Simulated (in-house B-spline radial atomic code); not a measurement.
Orbital energies and mean radii along the 13-electron series, configuration [Ne] 3s2 3p1. The effective charge is n√(-2ε), a non-relativistic measure. Computed with an all-electron radial atomic-structure program (B-spline basis): Dirac-Hartree-Fock, average of the configuration, finite nuclei.

| ion | Z | energy of 1s1/2 (Eh) | mean radius of 1s1/2 (bohr) | energy of 2p1/2 (Eh) | mean radius of 2p1/2 (bohr) | energy of 3p1/2 (Eh) | mean radius of 3p1/2 (bohr) | effective charge of 1s1/2 |
| --- | --- | --- | --- | --- | --- | --- | --- | --- |
| Fr74+ | 87 | -3999.07 | 0.01479 | -909.18 | 0.049495 | -370.8 | 0.13819 | 89.432 |
| Ra75+ | 88 | -4107.89 | 0.014554 | -936.1 | 0.048612 | -381.67 | 0.13595 | 90.641 |
| Ac76+ | 89 | -4218.92 | 0.014321 | -963.61 | 0.047745 | -392.75 | 0.13376 | 91.858 |
| Th77+ | 90 | -4331.87 | 0.014093 | -991.73 | 0.046894 | -404.06 | 0.13162 | 93.079 |
| Pa78+ | 91 | -4447.31 | 0.013867 | -1020.46 | 0.046057 | -415.6 | 0.12952 | 94.311 |
| U79+ | 92 | -4564.61 | 0.013647 | -1049.83 | 0.045234 | -427.36 | 0.12745 | 95.547 |
| Np80+ | 93 | -4684.68 | 0.013429 | -1079.86 | 0.044425 | -439.37 | 0.12543 | 96.795 |
| Pu81+ | 94 | ? | ? | ? | ? | ? | ? | ? |
| Am82+ | 95 | -4931.2 | 0.013005 | -1141.95 | 0.042844 | -464.12 | 0.12149 | 99.31 |
| Cm83+ | 96 | ? | ? | ? | ? | ? | ? | ? |
| Bk84+ | 97 | ? | ? | ? | ? | ? | ? | ? |
| Cf85+ | 98 | -5320.39 | 0.01239 | -1240.53 | 0.040559 | -503.18 | 0.11583 | 103.15 |
| Es86+ | 99 | -5455.33 | 0.012191 | -1274.93 | 0.039818 | -516.74 | 0.11401 | 104.45 |
| Fm87+ | 100 | -5592.91 | 0.011995 | -1310.14 | 0.039088 | -530.59 | 0.11221 | 105.76 |
| Md88+ | 101 | -5733.41 | 0.011801 | -1346.2 | 0.038367 | -544.73 | 0.11045 | 107.08 |
| No89+ | 102 | -5876.83 | 0.01161 | -1383.13 | 0.037655 | -559.18 | 0.10871 | 108.41 |
| Lr90+ | 103 | -6023.04 | 0.011421 | -1420.96 | 0.036951 | -573.93 | 0.10699 | 109.75 |
| Rf91+ | 104 | -6172.51 | 0.011235 | -1459.73 | 0.036256 | -589.01 | 0.1053 | 111.11 |
| Db92+ | 105 | -6325.16 | 0.01105 | -1499.49 | 0.035568 | -604.41 | 0.10363 | 112.47 |

Question: Fill in the row of Pu81+.

Answer: energy of 1s1/2 (Eh): -4806.59; mean radius of 1s1/2 (bohr): 0.013216; energy of 2p1/2 (Eh): -1110.56; mean radius of 2p1/2 (bohr): 0.043628; energy of 3p1/2 (Eh): -451.62; mean radius of 3p1/2 (bohr): 0.12344; effective charge of 1s1/2: 98.047.

Question: Fill in the row of Cm83+.

Answer: energy of 1s1/2 (Eh): -5058.53; mean radius of 1s1/2 (bohr): 0.012796; energy of 2p1/2 (Eh): -1174.06; mean radius of 2p1/2 (bohr): 0.042071; energy of 3p1/2 (Eh): -476.87; mean radius of 3p1/2 (bohr): 0.11957; effective charge of 1s1/2: 100.58.

Question: Fill in the row of Bk84+.

Answer: energy of 1s1/2 (Eh): -5188.2; mean radius of 1s1/2 (bohr): 0.012592; energy of 2p1/2 (Eh): -1206.92; mean radius of 2p1/2 (bohr): 0.041309; energy of 3p1/2 (Eh): -489.89; mean radius of 3p1/2 (bohr): 0.11769; effective charge of 1s1/2: 101.86.

Question: How does the screening of 1s1/2 change?

Answer: Z less the effective charge goes from -2.43 at Z = 87 to -7.47 at Z = 105; as the effective charge is taken from the energy by the non-relativistic formula, relativistic binding enters this too.

Timing: 19 timed runs behind this took 0.27 to 0.86 s of wall time each (median 0.45 s), on one thread (processor not recorded).
